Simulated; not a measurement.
A set of 12 reactions (atomization), with CCSD(T)/CBS values in kJ/mol:

```tsv
reaction	ΔE
`NCBBr` → B• + Br• + C• + 5 H• + N•	3158.6
`BC(=C)Cl` → B• + 2 C• + Cl• + 4 H•	2999.6
`F/C=[C](/F)[GaH2]` → 2 C• + 2 F• + Ga• + 3 H•	2770.8
`NB([SeH])CO` → B• + C• + 6 H• + N• + O• + Se•	4041.8
`[BH2][InH][O][ZnH]` → B• + 4 H• + In• + O• + Zn (atom)	2000.6
`[SiH3][GeH3]` → Ge• + 6 H• + Si•	2151.3
`O=[CH][GeH2][SiH3]` → C• + Ge• + 6 H• + O• + Si•	3213.8
`O[SiH](F)[SiH2]F` → 2 F• + 4 H• + O• + 2 Si•	3314.7
`[SeH]B1[O][GaH][S]1` → B• + Ga• + 2 H• + O• + S• + Se•	2430.1
`Cl[SiH]1[SiH2]S1` → Cl• + 3 H• + S• + 2 Si•	2129.8
`C[O][Mg][OH]` → C• + 4 H• + Mg (atom) + 2 O•	2863.6
`Cl[Si](Cl)(Cl)[GeH3]` → 3 Cl• + Ge• + 3 H• + Si•	2349.7
```

Program: an electronic-structure code. Geometries: PBE0-D4/def2-TZVP. ΔE: electronic, gas phase. CCSD(T)/CBS adds triple-zeta CCSD(T) − MP2 to the extrapolated MP2 energy (def2 sets, frozen cores). This one scheme is used for every species, atoms too. Functionals use def2-TZVPP. Open shells (•) are unrestricted, without spin–orbit coupling. Spin–orbit coupling would lower the free atoms: a little for B, C, Cl, F, O, S, Si; clearly for Br, Ga, Ge, Se; strongly for In. Elements past krypton have def2 core potentials. For Br, Ga, Ge, In, Mg, Se outer-core shells are correlated without core-valence functions, so the limit isn't a true one: a few kJ/mol of doubt a bond, and 10 to 20 or more in all where bonds break to atoms. Scalar relativity is left out up to krypton. Each species was taken in one conformer, which may not be the lowest.

Question: Give the mean, mean absolute and largest difference (level minus CCSD(T)/CBS, kJ/mol) for: PBE0-D4, ωB97X-V, ωB97M-V, B2PLYP, PBE, HF/def2-TZVPP, MP2/def2-TZVPP, SCS-MP2/def2-TZVPP, CCSD/def2-TZVPP, CCSD(T)/def2-TZVPP, MP2/def2-QZVPP, SCS-MP2/def2-QZVPP, MP2/CBS(def2), CCSD/CBS(def2). (An estimate is asked.)

Answer: The calculation gave: 
```json
{"level": "PBE0-D4", "mean": "-15.1", "mean absolute": "32.2", "largest": "-80.5"}
{"level": "ωB97X-V", "mean": "8.5", "mean absolute": "14.2", "largest": "-27.6"}
{"level": "ωB97M-V", "mean": "-4.1", "mean absolute": "15.2", "largest": "-37.5"}
{"level": "B2PLYP", "mean": "-45.3", "mean absolute": "45.3", "largest": "-72.7"}
{"level": "PBE", "mean": "16.7", "mean absolute": "44.7", "largest": "86.1"}
{"level": "HF/def2-TZVPP", "mean": "-786.5", "mean absolute": "786.5", "largest": "-1202.3"}
{"level": "MP2/def2-TZVPP", "mean": "-27.1", "mean absolute": "35.2", "largest": "-90.8"}
{"level": "SCS-MP2/def2-TZVPP", "mean": "-46.6", "mean absolute": "46.6", "largest": "-64.5"}
{"level": "CCSD/def2-TZVPP", "mean": "-124.7", "mean absolute": "124.7", "largest": "-182.4"}
{"level": "CCSD(T)/def2-TZVPP", "mean": "-78.9", "mean absolute": "78.9", "largest": "-115.8"}
{"level": "MP2/def2-QZVPP", "mean": "19.7", "mean absolute": "34.2", "largest": "70.6"}
{"level": "SCS-MP2/def2-QZVPP", "mean": "5.8", "mean absolute": "12.7", "largest": "-22.6"}
{"level": "MP2/CBS(def2)", "mean": "51.7", "mean absolute": "60.3", "largest": "98.8"}
{"level": "CCSD/CBS(def2)", "mean": "-45.8", "mean absolute": "45.8", "largest": "-66.6"}
```

The largest T1 diagnostic in the set is 0.018, for `[BH2][InH][O][ZnH]` (customary mark 0.02).

CCSD(T)/CBS is a level of theory with its own doubt, and the functionals carry their triple-zeta basis error, so these figures describe this set and don't rank the functionals.

Wall-clock times of runs on species here (7 to 11 atoms): PBE0-D4/def2-TZVPP single point (12 runs), 0.8 to 17 s each on 2 to 4 threads; wB97X-V/def2-TZVPP single point (12 runs), 2.6 to 33 s each on 2 to 4 threads; B97M-V/def2-TZVPP single point (9 runs), 2.5 to 30 s each on 2 to 4 threads; MP2/def2-QZVPP single point (10 runs), 5.5 s to 1.7 min each on 2 to 4 threads; PBE0-D4/def2-TZVP relaxation (12 runs), 3.3 s to 4.5 min each on 2 to 4 threads, plus one NVIDIA H100 GPU for one of the runs; PBE0-D4/def2-TZVP vibrational analysis (9 runs), 26 s to 10 min each on 2 to 4 threads, plus one NVIDIA H100 GPU for one of the runs. They ran on various AMD EPYC, Arm Neoverse and Intel Xeon processors (where recorded). Some hosts and some GPUs were shared, so the times are rough. The program was a development build.
